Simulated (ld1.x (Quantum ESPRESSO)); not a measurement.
Logarithmic derivatives: Pa (Z = 91), PAW

* Element: Pa (Z = 91)
* Generator: ld1.x (Quantum ESPRESSO) 7.5
* Type: PAW
* Functional: PBE
* Relativity: non-relativistic
* Frozen core: [Xe] 4f14 5d10
* Valence charge: 13
* Reference configuration: 5f2 6s2 6p6 6d1 7s0 7p0 (charge +2)
* Partial waves: 6s (bound): rcut 2.45, rcutus 2.65 bohr; 7s (bound, empty): rcut 2.45, rcutus 2.65 bohr; 6p (bound): rcut 2.85, rcutus 3.55 bohr; 7p (bound, empty): rcut 2.85, rcutus 3.55 bohr; 6d (bound): rcut 2.65, rcutus 3.50 bohr; 6d channel at -0.7 Ry: rcut 2.65, rcutus 3.50 bohr; 5f (bound): rcut 1.40, rcutus 1.50 bohr; 5f channel at -0.05 Ry: rcut 1.40, rcutus 1.50 bohr
* Local potential: all-electron potential smoothed inside 2.45 bohr (lloc = -2)
* Core correction: a·sin(br)/r model core inside 1.22 bohr
* Augmentation charge: BESSEL, radius 1.30 bohr

The phase is arctan(r·u′/u) with u = r·R(r), unwrapped; energies in Ry, scanned from -5 to 5 Ry. A pole is an energy at which the radial function vanishes at the test radius. The pseudo phase is shifted by a multiple of π to meet the all-electron one at the reference energy, and phase errors are pseudo minus all-electron; the curves can meet again beyond the range given. Levels narrower than the energy grid can be missing from the lists of poles.

Question: For each channel, where are the poles, and over which energies does the pseudopotential scatter like the atom?

Answer:

| channel | radius (bohr) | reference energy (Ry) | poles, all-electron | poles, pseudo | unbroken range about the reference energy with phases within 0.05 rad | phase error 1 Ry above the reference energy (rad) |
| --- | --- | --- | --- | --- | --- | --- |
| s | 3.84 | -0.93 | -3.42, 0.40 | -3.42, 0.33, 2.57 | below 1.0 | -0.007 |
| p | 3.84 | -0.71 | -2.41, 1.11 | -2.41, 1.38 | below 1.8 | +0.018 |
| d | 3.84 | -1.09 | -0.81, 2.61 | -0.81, 2.28, 3.32 | below 2.3 | +0.000 |
| f | 3.84 | -1.49 | -1.48, 1.20 | -1.48, 1.20 | below 2.7 | +0.000 |

The ghost test of this file was not conclusive. Its overlap operator is not positive definite in a basis up to 400 Ry (lowest eigenvalue p -0.03), so the file is unfit for use: the generalised eigenproblem breaks down once the basis is large enough, and its test numbers describe a broken file.

Phases in the d channel:

```
E (Ry)  all-electron  pseudo
 -5.00         1.441   1.441
 -4.74         1.437   1.437
 -4.48         1.431   1.431
 -4.22         1.426   1.426
 -3.96         1.419   1.419
 -3.70         1.412   1.412
 -3.44         1.404   1.404
 -3.18         1.393   1.393
 -2.92         1.381   1.381
 -2.66         1.365   1.365
 -2.40         1.344   1.344
 -2.14         1.314   1.314
 -1.88         1.266   1.266
 -1.62         1.167   1.167
 -1.36         0.808   0.808
 -1.10        -1.075  -1.075
 -0.84        -1.547  -1.547
 -0.58        -1.677  -1.677
 -0.32        -1.763  -1.763
 -0.06        -1.857  -1.857
  0.20        -2.005  -2.004
  0.46        -2.338  -2.332
  0.72        -3.267  -3.244
  0.98        -4.107  -4.094
  1.24        -4.397  -4.391
  1.50        -4.523  -4.521
  1.76        -4.594  -4.597
  2.02        -4.642  -4.652
  2.28        -4.677  -4.712
  2.54        -4.705  -5.205
  2.80        -4.731  -7.771
  3.06        -4.755  -7.827
  3.32        -4.780  -7.854
  3.58        -4.808  -7.875
  3.84        -4.842  -7.893
  4.10        -4.889  -7.910
  4.36        -4.964  -7.927
  4.62        -5.113  -7.945
  4.88        -5.538  -7.965
```

Time and hardware: the calculation behind this needed 1.4 s of wall time on one thread (processor not recorded).
